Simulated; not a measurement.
`C[O][W]([NH2])(=[O])=[O]` + HCl → `[NH2][W](=[O])(=[O])[Cl]` + CH₃OH  (ligand exchange at a W–O bond)

Isolated molecules relaxed with PBE0-D4/def2-TZVP; ΔE leaves out vibrations. CCSD(T)/CBS adds triple-zeta CCSD(T) − MP2 to the extrapolated MP2 energy (def2 sets, frozen cores). This one scheme is used for every species. DFT in def2-TZVPP. Elements past krypton have def2 core potentials. For W outer-core shells are correlated without core-valence functions, which leaves a few kJ/mol of doubt a bond. One conformer a species, not always the lowest.

Question: Is it downhill or uphill in electronic energy at CCSD(T)/CBS, and by how much? (Estimate.)

Answer: the program gave: Downhill: ΔE = -24.9 kJ/mol.

Question: What do these levels give: LDA (SPW92), r2SCAN0-D4, PBE0, BHLYP, HF/def2-SVP, MP2/def2-QZVPP? (Estimate.)

Answer: Computed: LDA (SPW92) -19.0, r2SCAN0-D4 -24.7, PBE0 -27.4, BHLYP -20.7, HF/def2-SVP -14.1, MP2/def2-QZVPP -35.5 kJ/mol.

Largest T1 diagnostic among the species: 0.022, so the coupled-cluster value is less sure than usual.

At CCSD(T), def2-SVP lies +12.3 kJ/mol from the extrapolated value and def2-TZVPP +4.0 kJ/mol. Leaving LDA and LC-ωPBE aside and taking each functional with its dispersion term where it has one, the values, not all of them listed here, spread over 15.2 kJ/mol, from PBE-QIDH to CAM-B3LYP-D4. LDA lies +6.9 kJ/mol from PBE without D4.

Wall times of runs on species here (2 to 11 atoms): PBE0-D4/def2-TZVPP single point (4 runs), 0.2 to 2.4 s each on 2 to 4 threads; CCSD(T)/def2-QZVPP single point (2 runs), 0.95 to 87 s each on 2 threads. The processor was Intel Xeon 6975P-C (where recorded). Some hosts were shared with other jobs. The program was a development build.
